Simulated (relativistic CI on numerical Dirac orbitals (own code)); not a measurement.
Sensitivity of the levels of At26+ to α and to the nuclear radius

These numbers are calculated, not measured: Dirac-Coulomb-Breit CI, orbitals from a KLI potential per configuration, derivatives by finite differences, unscaled Slater integrals, QED left out (own radial code, finite nucleus).

Configuration list (outside the closed core [Ar] 3d10 4s2): 4p6.4d10.4f13, 4p6.4d10.4f12.5s, 4p6.4d10.4f11.5s2, 4p6.4d10.4f12.5p, 4p6.4d9.4f14, 4p6.4d10.4f12.5d, 4p5.4d10.4f14, 4p6.4d9.4f12.5s2. Levels of other configurations are missing.

With x = (α/α₀)² − 1 an excitation energy changes as ω = ω₀ + qx; K = 2q/ω₀ is the relative enhancement. Terms are leading LS components, so labels can repeat. The field-shift factor is F = δν/δ⟨r²⟩ for the transition from the lowest level.

Lowest level 4p6.4d10.4f13 2F°_7/2.

| Level | ω₀ (cm⁻¹) | q (cm⁻¹) | F (GHz/fm²) |
| --- | --- | --- | --- |
| 4p6.4d10.4f13 2F°_5/2 | 53622 | 49450 | 4.11 |
| 4p6.4d10.4f12.5s 4H_13/2 | 683879 | -795500 | 1700 |
| 4p6.4d10.4f12.5s 2H_11/2 | 694966 | -791000 | 1690 |
| 4p6.4d10.4f12.5s 4F_9/2 | 698578 | -796600 | 1700 |
| 4p6.4d10.4f12.5s 2G_7/2 | 705437 | -793500 | 1690 |
| 4p6.4d10.4f12.5s 2D_3/2 | 736298 | -785100 | 1700 |
| 4p6.4d10.4f12.5s 2D_5/2 | 736906 | -787500 | 1700 |
| 4p6.4d10.4f12.5s 4H_9/2 | 739020 | -745400 | 1700 |
| 4p6.4d10.4f12.5s 4H_11/2 | 740328 | -746300 | 1700 |
| 4p6.4d10.4f12.5s 4F_7/2 | 749737 | -745400 | 1700 |
| 4p6.4d10.4f12.5s 2G_9/2 | 754081 | -744700 | 1700 |
| 4p6.4d10.4f12.5s 4F_5/2 | 758660 | -747800 | 1700 |
| 4p6.4d10.4f12.5s 2F_7/2 | 759415 | -742800 | 1690 |
| 4p6.4d10.4f12.5s 4P_5/2 | 790209 | -744000 | 1700 |
| 4p6.4d10.4f12.5s 4F_3/2 | 792182 | -744000 | 1700 |
| 4p6.4d10.4f12.5s 4P_1/2 | 793884 | -779200 | 1700 |
| 4p6.4d10.4f12.5s 4H_7/2 | 798293 | -698600 | 1700 |
| 4p6.4d10.4f12.5s 2I_13/2 | 802938 | -749800 | 1700 |
| 4p6.4d10.4f12.5s 2I_11/2 | 803594 | -748900 | 1700 |
| 4p6.4d10.4f12.5s 2H_9/2 | 804167 | -694700 | 1700 |
| 4p6.4d10.4f12.5s 4P_3/2 | 813272 | -743400 | 1700 |
| 4p6.4d10.4f12.5s 2P_1/2 | 823601 | -744700 | 1690 |
| 4p6.4d10.4f12.5s 2D_5/2 | 839879 | -700700 | 1700 |

At this charge transitions that keep the count of f electrons are usually good to a few per cent. Terms inside the open d or f shell come out 10 to 20 % too wide with unscaled integrals. Levels that differ in their count of f electrons can be misplaced by several ten thousand cm⁻¹, since the correlation energy of f electrons is missing or only estimated; rates across such gaps can be off by orders of magnitude.

Problem. Which transition from the lowest level has the largest |K|?

Solution. 4p6.4d10.4f12.5s 4H_13/2 at 683879 cm⁻¹, K = -2.33.
